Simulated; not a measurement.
Isolated molecules relaxed with PBE0-D4/def2-TZVP; ΔE leaves out vibrations. CCSD(T)/CBS is the MP2 limit (def2-TZVPP, def2-QZVPP) plus CCSD(T) − MP2 in def2-TZVPP, frozen cores. DFT in def2-TZVPP. B3LYP here is the variant with VWN-RPA as its local correlation; programs differ in this. One conformer a species, not always the lowest.

Reaction (formal exchange of groups at the Si–H bond): `O[SiH2]S` + `CCCCC(C=O)CC` → `O=C[SiH](O)S` + `CCCCCCC`

```
             level  ΔE (kcal/mol)
          B3LYP-D4           -0.3
SCS-MP2/def2-QZVPP            1.4
```

Problem. What does CCSD(T)/CBS give? (An estimate is asked.)

Solution. The calculation gave: +0.8 kcal/mol. The listed levels differ from it by -1.1, 0.6 kcal/mol.

Largest T1 diagnostic among the species: 0.014.

The D4 term adds +1.2 kcal/mol with B3LYP and +0.8 kcal/mol with PBE0; it sums over pairs of atoms, weighted by their polarisabilities, and B3LYP, whose exchange is more repulsive, gets the larger term. From PBE to PBE0 (25 % exact exchange), in def2-TZVPP and without D4, ΔE moves by +1.2 kcal/mol.

CCSD(T)/CBS has its own doubt, a few kJ/mol and more with outer-core shells, so smaller differences from it don't rank the levels.

Wall-clock times of runs on species here (7 to 25 atoms): PBE0-D4/def2-TZVPP single point (4 runs), 1.7 to 8.5 s each on 2 to 4 threads, plus one NVIDIA H100 GPU for 2 of the runs; PBE0-D4/def2-TZVP vibrational analysis, 1.9 min on 2 threads. They ran on various AMD EPYC and Intel Xeon processors (where recorded). Some hosts and some GPUs were shared with other jobs. The program was a development build.
